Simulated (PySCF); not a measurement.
Si(F)(vinyl)(OH)2 (C₂H₅FO₂Si), SMILES O[Si](O)(F)C=C. Heavy atoms are numbered as in [CH2:1]=[CH:2][Si:3]([OH:4])([OH:5])[F:6]. Hydrogens are named by the atom that carries them.

The structure is a stationary point at B3LYP-D3(BJ)/def2-SVP. Other conformers were not sampled.

The numbers are results of PBE/def2-TZVP (PySCF), not measurements.

ESP charges are fitted to the potential on shells at 1.4 to 2.0 van der Waals radii. Atomic charges (e), one atom of each kind:

```json
[
 {"atom": "C1 (CH2)", "Löwdin": "-0.19", "IAO": "-0.26", "meta-Löwdin": "-0.20", "ESP fit": "-0.35", "Mulliken": "-0.24"},
 {"atom": "C2 (CH)", "Löwdin": "[?]", "IAO": "-0.48", "meta-Löwdin": "-0.39", "ESP fit": "-0.23", "Mulliken": "-0.22"},
 {"atom": "Si3", "Löwdin": "-0.16", "IAO": "1.60", "meta-Löwdin": "1.45", "ESP fit": "0.90", "Mulliken": "0.69"},
 {"atom": "O4 (OH)", "Löwdin": "[?]", "IAO": "-0.79", "meta-Löwdin": "-0.74", "ESP fit": "-0.66", "Mulliken": "-0.48"},
 {"atom": "F6", "Löwdin": "0.01", "IAO": "-0.53", "meta-Löwdin": "-0.49", "ESP fit": "-0.35", "Mulliken": "-0.29"},
 {"atom": "H on C1", "Löwdin": "[?]", "IAO": "0.15", "meta-Löwdin": "0.12", "ESP fit": "0.17", "Mulliken": "0.13"},
 {"atom": "H on C2", "Löwdin": "[?]", "IAO": "0.17", "meta-Löwdin": "0.14", "ESP fit": "0.16", "Mulliken": "0.12"},
 {"atom": "H on O4", "Löwdin": "0.18", "IAO": "0.38", "meta-Löwdin": "0.36", "ESP fit": "0.41", "Mulliken": "0.32"}
]
```

**Question.** Fill in the missing entries. (The exact figures need the calculation; the answer reports its results.)

**Answer.** 
- C2 (CH), Löwdin: -0.27
- O4 (OH), Löwdin: -0.08
- H on C1, Löwdin: 0.13
- H on C2, Löwdin: 0.15

Computed Mayer and Wiberg (Löwdin basis) orders of the bonds:
```
bond    Mayer  Wiberg
------  -----  ------
C1–C2    1.92    2.21
C2–Si3   0.97    1.07
Si3–O4   1.24    1.65
Si3–O5   1.29    1.70
Si3–F6   1.13    1.67
```
